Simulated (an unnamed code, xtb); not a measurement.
One start, two levels: [F5Si2]+ (intended: bonds 5 F–Si, 1 Si–Si), torsions set: F1-Si2-Si4-F5 = -60 deg.

```xyz
7

F      1.2989     1.3363    -1.7605
Si     0.0893     0.8973    -0.8813
F     -1.0823     1.8378    -1.3059
Si    -0.0595    -0.7770     0.7447
F      0.2757    -2.1268     0.0445
F      0.9873    -0.4307     1.8447
F     -1.5093    -0.7371     1.3140
```
Charge +1, spin multiplicity 1.

With GFN2-xTB (xtb 6.7.1) the first stationary point (very flat minimum (lowest mode 2i cm⁻¹; its symmetry is not resolved)) lies 0.23 kJ/mol below the start; the intended bonds are there; point group Cs.

What does B3LYP (VWN5)/def2-TZVP, restricted in the unnamed code give from the same start?

The same connectivity: the first stationary point (very flat minimum (lowest mode 4i cm⁻¹; its symmetry is not resolved)) lies 16.83 kJ/mol below the start; the intended bonds are there; point group Cs.
Bond lengths (Å): F1–Si2 1.544, Si2–F3 1.544, Si2–Si4 2.426, Si4–F5 1.552, Si4–F6 1.552, Si4–F7 1.551; angles (°): F1–Si2–F3 114.1, F1–Si2–Si4 122.5, F3–Si2–Si4 123.4, Si2–Si4–F5 103.6, Si2–Si4–F6 103.6, Si2–Si4–F7 104.0, F5–Si4–F6 114.5, F5–Si4–F7 114.6, F6–Si4–F7 114.6.  Bonds are judged by distance (1.2 times the sum of covalent radii, 1.32 for bridging hydrogen, 1.5 where pieces are held stiffly; atoms across a flat four-ring of two O, N, S or halogen bridges, and doubly bridged s-block atoms, are not joined).
